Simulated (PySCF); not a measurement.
Isomers of CH4OSi2. Gas-phase values, no solvent. One relaxed conformer stands for each flexible species; it need not be the lowest. Strings in code marks are SMILES.

Quantity: electronic energy of isomers of CH4OSi2 relative to `O=[SiH]C=[SiH2]` (O–Si–C–Si torsion 0°), in kcal/mol.

A: `[SiH3]C1=[SiH]O1`
B: `O=[Si]1C[SiH2]1`
C: `O=C[SiH]=[SiH2]` (O–C–Si–Si torsion 21°)
D: `[SiH2]=[Si]1CO1`
E: `C1=[SiH][SiH2]O1`
F: `C=[SiH][SiH]=O` (C–Si–Si–O torsion 180°)

### Question
Order them by electronic energy of isomers of CH4OSi2 relative to `O=[SiH]C=[SiH2]` (O–Si–C–Si torsion 0°) (lowest first) at the level TPSSh-D3(BJ)/def2-TZVP // B3LYP-D3(BJ)/def2-TZVP (PySCF).

### Answer
B (2.47 kcal/mol), F (9.91 kcal/mol), E (11.5 kcal/mol), D (26.8 kcal/mol), C (32.0 kcal/mol), A (33.4 kcal/mol)
